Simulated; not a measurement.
`[CH3][V]([NH2])(=[O])[F]` + `CC(=O)Cl` → `[NH2][V](=[O])([F])[Cl]` + `CC(C)=O` at 298.15 K and 1 bar (formal exchange of groups at a V–C bond).

Program: an electronic-structure code. Geometries: PBE0-D4/def2-TZVP. ΔE: electronic, gas phase. CCSD(T)/CBS adds triple-zeta CCSD(T) − MP2 to the extrapolated MP2 energy (def2 sets, frozen cores). For V outer-core shells are correlated without core-valence functions, which leaves a few kJ/mol of doubt a bond. Scalar relativity is left out up to krypton. One conformer a species, not always the lowest.

```csv
species,CCSD(T)/CBS energy (Eh),H − E (kJ/mol),S (J/(mol·K))
`[CH3][V]([NH2])(=[O])[F]`,-1214.29324,198.4,347.2
`CC(=O)Cl`,-612.86293,139.1,293.7
`[NH2][V](=[O])([F])[Cl]`,-1634.26730,107.3,338.7
`CC(C)=O`,-192.94016,236.2,300.9
```

H − E and S are ideal-gas, rigid-rotor, harmonic terms from PBE0-D4/def2-TZVP, for one conformer and one mirror image of each species. 1 Eh = 2625.50 kJ/mol, R = 8.31446 J/(mol·K).

Question: By hand: ΔE, ΔH, ΔS and ΔG.

Answer: ΔE = (-1634.26730) + (-192.94016) − (-1214.29324) − (-612.86293) = -0.05129 Eh = -134.7 kJ/mol. Δ(H − E) = 107.3 + 236.2 − 198.4 − 139.1 = 6.0, so ΔH = -128.7 kJ/mol. ΔS = 338.7 + 300.9 − 347.2 − 293.7 = -1.3 J/(mol·K). ΔG = -128.7 − 298.15 × (-1.3)/1000 = -128.3 kJ/mol.

Question: By hand: the equilibrium constant, and the temperature at which ΔG would vanish if ΔH and ΔS stayed fixed.

Answer: log₁₀ K = −ΔG/(RT ln 10) = 22.5. ΔG = 0 at ΔH/ΔS = 99000 K, far beyond where these terms or the molecules hold.

The number of gas molecules stays the same, so ΔS is small and ΔH decides. A doubt of 5 kJ/mol in ΔE shifts log₁₀ K by 0.9 here. Other conformers and mirror images would add mixing entropy, several J/(mol·K) or more a flexible species. Modes under 60 cm⁻¹, often nearly free rotors, make the harmonic entropy too high. These are equilibria of isolated gas molecules and say nothing of rates. Largest T1 diagnostic: 0.032 (customary marks: 0.02 for closed shells, 0.045 for open ones).

Wall times of runs on species here (7 to 10 atoms): PBE0-D4/def2-TZVP relaxation (4 runs), 10 to 79 s each; PBE0-D4/def2-TZVP vibrational analysis (4 runs), 40 s to 4.2 min each. They ran on 2 to 4 threads of AMD EPYC 7571 or Arm Neoverse V1 (where recorded). Some hosts were shared, so the times are rough. The program was a development build.
